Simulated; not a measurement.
The numbers below are computed, except where a source is named.
Valence configurations of the fermium ion Fm3+ (all share [Rn]). Code: a radial shooting solver on a logarithmic mesh with Libxc functionals. Model: scalar-relativistic Kohn-Sham, BLYP, spin-unpolarised, spherical densities, finite nucleus; Fermi nuclear charge, rms radius 5.89 fm (estimated from 0.836 A^(1/3) + 0.57 fm). Energies are relative to 5f11; eigenvalues in eV.

| valence | E (eV) | e(5f) | e(6d) | e(7p) | e(7s) |
|---|---|---|---|---|---|
| 5f11 | 0.000 | -34.647 | - | - | - |
| 5f10.5 7s0.5 | 5.524 | -38.010 | - | - | -25.802 |
| 5f10.5 6d0.5 | 5.941 | -37.056 | -24.431 | - | - |
| 5f10.5 7p0.5 | 9.307 | -38.805 | - | -18.701 | - |
| 5f10 7s1 | 12.292 | -41.482 | - | - | -26.735 |
| 5f10 6d1 | 12.695 | -39.503 | -25.230 | - | - |
| 5f10 7p1 | 20.200 | -43.058 | - | -19.699 | - |
| 5f9 6d1 7p1 | 37.266 | -48.110 | -29.377 | -20.242 | - |

NIST lists [Rn] 5f11 as the ground configuration; this level of theory agrees among the configurations tried. The energies are those of spherical spin-averaged densities, not of single terms.

Timing: 8 timed runs behind this needed 0.17 to 0.18 s of wall time each (median 0.17 s), on one thread (processor not recorded).
